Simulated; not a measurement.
Consider the substitution at a C–B bond: `CCB(C)O` + `F[SiH2]N[SiH3]` → `CN([SiH3])[SiH2]F` + `CCBO`.

Calculated with an electronic-structure code (gas phase, PBE0-D4/def2-TZVP geometries, no zero-point term in ΔE). CCSD(T)/CBS is the MP2 limit (def2-TZVPP, def2-QZVPP) plus CCSD(T) − MP2 in def2-TZVPP, frozen cores. This one scheme is used for every species. DFT in def2-TZVPP. B3LYP here is the variant with VWN-RPA as its local correlation; programs differ in this. One conformer a species, not always the lowest.

```
             level  ΔE (kJ/mol)  difference from CCSD(T)/CBS
           PBE0-D4         94.7                          0.1
          B3LYP-D4         90.4                         -4.2
           ωB97X-V         91.7                         -2.9
            B2PLYP         93.6                         -1.0
              PBE0         96.5                          1.9
             B3LYP         93.7                         -0.9
   CCSD/def2-TZVPP         93.5                         -1.1
CCSD(T)/def2-TZVPP         92.7                         -1.9
     HF/def2-QZVPP         91.7                         -2.9
    CCSD/CBS(def2)         95.5                          0.9
       CCSD(T)/CBS         94.6                            0
```

Largest T1 diagnostic among the species: 0.011.

The D4 term adds −3.2 kJ/mol with B3LYP and −1.7 kJ/mol with PBE0; it sums over pairs of atoms, weighted by their polarisabilities, and B3LYP, whose exchange is more repulsive, gets the larger term.

CCSD(T)/CBS has its own doubt, a few kJ/mol and more with outer-core shells, so smaller differences from it don't rank the levels.

Wall times of runs on species here (10 to 14 atoms): PBE0-D4/def2-TZVPP single point (4 runs), 2.7 to 5.5 s each on 2 to 4 threads; PBE0-D4/def2-TZVP vibrational analysis (3 runs), 46 s to 4 min each on 2 to 4 threads, plus one NVIDIA H100 GPU for one of the runs. They ran on various AMD EPYC, Arm Neoverse and Intel Xeon processors (where recorded). Some hosts and some GPUs were shared, so the times are rough. The program was a development build.
